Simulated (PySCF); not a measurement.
TiH2Cl2 (singlet state).
Z-matrix (Å and degrees, PBE0-D3(BJ)/def2-SVP geometry), rows numbered from 1:
```
Ti
H   1  1.6696
H   1  1.6665  2  106.95
Cl  1  2.1566  2  107.53  3  -114.25
Cl  1  2.1559  2  107.56  3   113.89
```

The closed-shell ground state was solved at several levels (PySCF, density fitting, gas phase, non-relativistic).

```
                          level  basis functions  HOMO (eV)  LUMO (eV)  gap (eV)  dipole (D)
 PBE0/pcSseg-1 (pcSseg-2 on Ti)              131      -9.48      -3.48      6.00        0.33
  PBE/pcSseg-1 (pcSseg-2 on Ti)              131      -7.85      -4.63      3.22        0.04
B3LYP/pcSseg-1 (pcSseg-2 on Ti)              131      -9.22      -3.75      5.47        0.22
```

Q: Estimate the row for wB97X-D/def2-SVPD, a basis of 104 functions; the other rows only guide the guess.

A: HOMO -11.53 eV, LUMO -1.75 eV, gap 9.78 eV, dipole 0.38 D.

Q: Over all these levels, which gives the widest orbital gap and which the narrowest?

A: wB97X-D/def2-SVPD (range-separated hybrid) has the widest, 9.78 eV, and PBE/pcSseg-1 (pcSseg-2 on Ti) (GGA) the narrowest, 3.22 eV. Functional and basis both differ between the two, so the spread mixes both effects.

Q: In the pcSseg-1 (pcSseg-2 on Ti) basis, how does the gap go with the fixed share of exact exchange?

A: PBE (0 %) 3.22 eV; B3LYP (20 %) 5.47 eV; PBE0 (25 %) 6.00 eV. Each rise in the share widens the gap here.

Q: How far do the dipole and the HOMO energy spread over the levels?

A: The dipole runs from 0.04 to 0.38 D (mean 0.24 D) and the HOMO from -11.53 to -7.85 eV.

Wall-clock times with 5 atoms in the input: B3LYP/pcSseg-1 Ti:pcSseg-2 NMR shielding, 5.4 s; TDDFT wB97X-D/def2-SVPD, 6.3 s; PBE0/pcSseg-1 Ti:pcSseg-2 NMR shielding, 7 s; PBE/pcSseg-1 Ti:pcSseg-2 NMR shielding, 7.8 s. They ran on one thread (processor not recorded). Each time covers all that its run computed.
